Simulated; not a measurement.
Born–Oppenheimer molecular dynamics of ClH$_{3}$Sn (5 atoms, charge 0, multiplicity 1). It starts at the highest image of a converged band, a first-order saddle point between two minima.

Computed with an electronic-structure code, RKS BHLYP-D4/def2-mTZVP.

```
ensemble                      : NVE (velocity Verlet)
time step                     : 0.5 fs
steps asked                   : 200
starting velocities drawn for : 300 K
seed                          : 2541
```

First frame:

```xyz
5
Properties=species:S:1:pos:R:3
Sn 0.239 0.000 -0.465
Cl 1.352 0.000 2.042
H 1.825 0.000 0.427
H -0.812 1.355 -0.367
H -0.812 -1.355 -0.367
```

Problem. What does the run give?

Solution. The run went to its last step.

```yaml
steps_done: 200
time_covered: 100 fs
mean_temperature_over_the_second_half: 1451 K
spread_of_the_potential_energy_over_the_second_half: 20.4 meV per atom
mean_potential_energy_of_the_second_half_above_the_start: -89.4 meV per atom
```

The conserved energy stayed within 0.67 meV per atom of its start (net change 0.18 meV per atom), so the integration is sound. The kinetic energy rose, since the run started high on the potential surface and went downhill. It ends in pieces (ClH + H2Sn), so much of that is their flight and rotation, not heat. A run of 0.1 ps of so small a system gives no equilibrium averages. The orbitals stay closed-shell, which can raise the energy where a bond breaks towards radicals; this wasn't checked here.

Problem. What happens to the structure?

Solution. Between its relaxed ends the band would form Cl2–H3 and break Sn1–Cl2, Sn1–H3. These pairs go: Cl2–H3 1.68 → 1.42 Å, Sn1–Cl2 2.74 → 3.92 Å, Sn1–H3 1.82 → 5.12 Å. In the last frame they stand as after the step (other bonds may differ from the relaxed reactants and products). It ends as ClH + H2Sn. Pairs count as bonded within 1.25 times the sum of covalent radii (0.12 Å more for H–H). This is one draw of velocities; another would differ in detail.

Problem. How do temperature and energy run in time?

Solution. 
```json
{"time (fs)": "0.0", "T (K)": "300", "potential energy less start (eV)": "0.000", "conserved less start (meV/atom)": "0.00"}
{"time (fs)": "5.0", "T (K)": "354", "potential energy less start (eV)": "-0.020", "conserved less start (meV/atom)": "0.07"}
{"time (fs)": "10.0", "T (K)": "1000", "potential energy less start (eV)": "-0.273", "conserved less start (meV/atom)": "-0.32"}
{"time (fs)": "15.0", "T (K)": "1473", "potential energy less start (eV)": "-0.457", "conserved less start (meV/atom)": "-0.49"}
{"time (fs)": "20.0", "T (K)": "1430", "potential energy less start (eV)": "-0.438", "conserved less start (meV/atom)": "0.05"}
{"time (fs)": "25.0", "T (K)": "1704", "potential energy less start (eV)": "-0.543", "conserved less start (meV/atom)": "0.29"}
{"time (fs)": "30.0", "T (K)": "1376", "potential energy less start (eV)": "-0.417", "conserved less start (meV/atom)": "0.18"}
{"time (fs)": "35.0", "T (K)": "1930", "potential energy less start (eV)": "-0.634", "conserved less start (meV/atom)": "-0.29"}
{"time (fs)": "40.0", "T (K)": "1800", "potential energy less start (eV)": "-0.582", "conserved less start (meV/atom)": "-0.14"}
{"time (fs)": "45.0", "T (K)": "1900", "potential energy less start (eV)": "-0.623", "conserved less start (meV/atom)": "-0.51"}
{"time (fs)": "50.0", "T (K)": "1737", "potential energy less start (eV)": "-0.560", "conserved less start (meV/atom)": "-0.61"}
{"time (fs)": "55.0", "T (K)": "1331", "potential energy less start (eV)": "-0.400", "conserved less start (meV/atom)": "0.01"}
{"time (fs)": "60.0", "T (K)": "1171", "potential energy less start (eV)": "-0.337", "conserved less start (meV/atom)": "0.13"}
{"time (fs)": "65.0", "T (K)": "962", "potential energy less start (eV)": "-0.256", "conserved less start (meV/atom)": "0.20"}
{"time (fs)": "70.0", "T (K)": "1081", "potential energy less start (eV)": "-0.302", "conserved less start (meV/atom)": "0.15"}
{"time (fs)": "75.0", "T (K)": "1367", "potential energy less start (eV)": "-0.414", "conserved less start (meV/atom)": "0.01"}
{"time (fs)": "80.0", "T (K)": "1770", "potential energy less start (eV)": "-0.573", "conserved less start (meV/atom)": "-0.64"}
{"time (fs)": "85.0", "T (K)": "1841", "potential energy less start (eV)": "-0.600", "conserved less start (meV/atom)": "-0.50"}
{"time (fs)": "90.0", "T (K)": "1673", "potential energy less start (eV)": "-0.533", "conserved less start (meV/atom)": "-0.17"}
{"time (fs)": "95.0", "T (K)": "1839", "potential energy less start (eV)": "-0.599", "conserved less start (meV/atom)": "-0.47"}
{"time (fs)": "100.0", "T (K)": "1405", "potential energy less start (eV)": "-0.428", "conserved less start (meV/atom)": "0.18"}
```

Run time: 5.5 min on 1 thread of Intel(R) Xeon(R) Platinum 8559C (Emerald Rapids) (shared host), peak memory 0.15 GiB.
